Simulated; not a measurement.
Cm39.3+, 56.7 electrons, occupied as [Ar] 3d10 4s2 4p(1/2: 2, 3/2: 3.7) 4d10 4f11 (fractional occupations, a model configuration).

Method: Dirac Kohn-Sham, PBE, spin-unpolarised, spherical densities, finite nucleus; open shells fill j = l - 1/2 first; Fermi nuclear charge, rms radius 5.8153 fm; computed with a radial shooting solver on a logarithmic mesh with Libxc functionals.

Energy parts (Ry):
total: -60976.6599
kinetic: 76720.3827
electron-nucleus: -152943.9935
Hartree: 16166.9724
exchange-correlation: -920.0215

Orbitals (lengths in bohr, moments of r in powers of bohr; r(max) is where P^2 peaks):
orbital  occ.  eigenvalue (Ry)    r(max)      <r>
1s1/2       2        -9542.264  0.007511  0.01281
2s1/2       2        -1897.560   0.04545  0.05288
2p1/2       2        -1838.710   0.03200  0.04252
2p3/2       4        -1490.014   0.04146  0.05330
3s1/2       2        -562.2360    0.1284   0.1376
3p1/2       2        -534.9942    0.1184   0.1288
3p3/2       4        -453.2490    0.1370   0.1480
3d3/2       4        -410.1051    0.1050   0.1272
3d5/2       6        -393.8766    0.1098   0.1327
4s1/2       2        -217.8279    0.2823   0.2924
4p1/2       2        -205.2728    0.2773   0.2890
4p3/2     3.7        -182.1670    0.3110   0.3226
4d3/2       4        -162.2442    0.2965   0.3142
4d5/2       6        -157.8939    0.3057   0.3236
4f5/2       6        -132.1737    0.2529   0.3007
4f7/2       5        -130.9214    0.2567   0.3050

The highest occupied level is 4f7/2 at -1781.3 eV. Summed over all electrons, <r^2> = 3.556 bohr^2, which gives a Langevin (diamagnetic) susceptibility term of -2.82 x 10^-6 cm^3/mol.

Run on one thread of a shared host, so times are rough (Intel(R) Xeon(R) Platinum 8488C): 0.12 s of CPU time, 0.13 s wall, 14 iterations on 2189 mesh points.
